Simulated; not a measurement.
Th LXXII, 19 electrons, occupied as [Ar] 3d1 (the NIST ground configuration).

Calculated with a radial shooting solver on a logarithmic mesh with Libxc functionals: non-relativistic Kohn-Sham, TPSS, spin-polarised, spherical densities, point nucleus; open shells are filled with parallel spins first (spin-orbit coupling, left out, can overturn this in heavy ions); meta-GGA in the generalised Kohn-Sham scheme; relativity is left out, which matters for an element this heavy.

Energy parts (Ry):
part                       energy
total                 -37104.9372
kinetic                37103.0309
electron-nucleus      -77470.7255
Hartree                 3676.6377
exchange-correlation    -413.8803

Orbitals (lengths in bohr, moments of r in powers of bohr; r(90%) holds 90 % of the orbital's charge):
orbital  occ.  eigenvalue (Ry)  r(90%)      <r^2>
1s up       1        -7479.761  0.0298  0.0003770
1s down     1        -7479.759  0.0298  0.0003770
2s up       1        -1627.303   0.107   0.005687
2s down     1        -1626.683   0.107   0.005685
2p up       3        -1590.563  0.0946   0.004175
2p down     3        -1590.106  0.0946   0.004173
3s up       1        -659.6523   0.238    0.03076
3s down     1        -659.1231   0.238    0.03079
3p up       3        -644.6906   0.229    0.02768
3p down     3        -644.0669   0.229    0.02772
3d up       1        -620.9629   0.202    0.02033
3d down     0        -620.0974   0.202    0.02036

The highest occupied level is 3d up at -8448.6 eV. The density falls to 0.001 e/bohr^3 at r = 0.50 bohr. Virial ratio -V/T = 2.00005. Spin moment in Bohr magnetons: 1.

The run behind this needed 0.1 s on one thread (processor not recorded).
